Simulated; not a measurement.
The numbers below are computed, except where a source is named.
All-electron atom: Rn in [Xe] 4f14 5d10 6s1.5 6p6 7p0.5 (fractional occupations, a model configuration). Level of theory: scalar-relativistic Kohn-Sham, PBE, spin-unpolarised, spherical densities, point nucleus (a radial shooting solver on a logarithmic mesh with Libxc functionals).

Local quantities along the radius. ELF = 1/(1 + alpha^2) is the electron localisation function; alpha = (tau - tau_W)/tau_unif compares the Pauli kinetic energy density with that of the uniform gas; 4 pi r^2 rho is in e/bohr. tau is taken from the large components.

r (bohr),ELF,alpha,4 pi r^2 rho
0.0009876,1.000,0.02160,15.49
0.001404,0.999,0.02493,24.89
0.001997,0.999,0.03048,38.79
0.002817,0.998,0.03993,57.37
0.004005,0.997,0.05824,80.58
0.005695,0.991,0.09721,103.9
0.008097,0.964,0.1922,119.5
0.01151,0.831,0.4507,120.0
0.01637,0.475,1.052,109.7
0.02328,0.344,1.381,112.1
0.0331,0.600,0.8163,143.0
0.04669,0.741,0.5910,165.6
0.06639,0.487,1.026,141.8
0.0944,0.405,1.211,135.1
0.1342,0.706,0.6458,156.4
0.1909,0.419,1.177,107.7
0.2714,0.474,1.054,99.00
0.3859,0.707,0.6440,97.31
0.5487,0.342,1.387,44.61
0.774,0.579,0.8520,30.52
1.101,0.561,0.8837,17.74
1.565,0.343,1.385,7.603
2.225,0.682,0.6828,4.305
3.164,0.643,0.7449,1.520
4.499,0.068,3.693,0.2370
6.397,0.004,15.49,0.05344
9.096,0.102,2.973,0.06033
12.83,0.081,3.366,0.03261
18.24,0.012,9.030,0.005217
25.94,0.000,67.00,0.0001816

On this mesh the ELF has minima near r = 0.023, 0.079, 0.23, 0.55, 1.6, 6.4 bohr, which separate the shells, and maxima near 0.047 (0.74), 0.13 (0.71), 0.39 (0.71), 0.92 (0.67), 2.7 (0.73), 11 (0.11).

Run time: the run behind this needed 0.2 s of wall time on one thread of Intel Xeon Platinum 8375C. The host was shared with other jobs, which can slow a run.
